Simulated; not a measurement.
Reaction (ligand exchange at the Si–C bond): `C=C[SiH2]O` + `OC(O)F` → `O[SiH2]OC(O)F` + ethylene

Computed with an electronic-structure code on PBE0-D4/def2-TZVP structures; ΔE is electronic, products minus reactants. CBS: MP2 limit from def2 TZ/QZ plus the TZ coupled-cluster correction, frozen cores. This one scheme is used for every species. Functionals use def2-TZVPP. B3LYP here is the variant with VWN-RPA as its local correlation; programs differ in this. Each species was taken in one conformer, which may not be the lowest.

| level | ΔE (kcal/mol) | difference from CCSD(T)/CBS |
| --- | --- | --- |
| PBE-D4 | -23.6 | 2.9 |
| r2SCAN-D4 | -26.3 | 0.2 |
| B3LYP-D4 | -26.8 | -0.3 |
| ωB97X-V | -26.5 | 0.0 |
| ωB97M-V | -26.6 | -0.1 |
| B2PLYP | -27.0 | -0.5 |
| PBE | -23.5 | 3.0 |
| PBE0 | -24.2 | 2.3 |
| B3LYP | -26.6 | -0.1 |
| MP2/def2-TZVPP | -26.5 | 0.0 |
| SCS-MP2/def2-TZVPP | -27.0 | -0.5 |
| CCSD(T)/def2-TZVPP | -26.4 | 0.1 |
| HF/def2-QZVPP | -29.2 | -2.7 |
| MP2/def2-QZVPP | -26.7 | -0.2 |
| SCS-MP2/def2-QZVPP | -27.1 | -0.6 |
| CCSD/CBS(def2) | -26.8 | -0.3 |
| CCSD(T)/CBS | -26.5 | 0 |

Largest T1 diagnostic among the species: 0.012.

In def2-TZVPP, CCSD(T) changes the Hartree–Fock value by +2.5 kcal/mol (the triples alone add +0.3 kcal/mol) and MP2 changes it by +2.4 kcal/mol.

CCSD(T)/CBS has its own doubt, a few kJ/mol and more with outer-core shells, so smaller differences from it don't rank the levels.

Wall-clock times of runs on species here (6 to 11 atoms): PBE-D4/def2-TZVPP single point (4 runs), 0.65 to 5.5 s each; CCSD(T)/def2-TZVPP single point (4 runs), 2.7 s to 5.9 min each. They ran on 2 to 4 threads of AMD EPYC 7R13 or Arm Neoverse V1 (where recorded). Some hosts were shared, and the program was a development build.
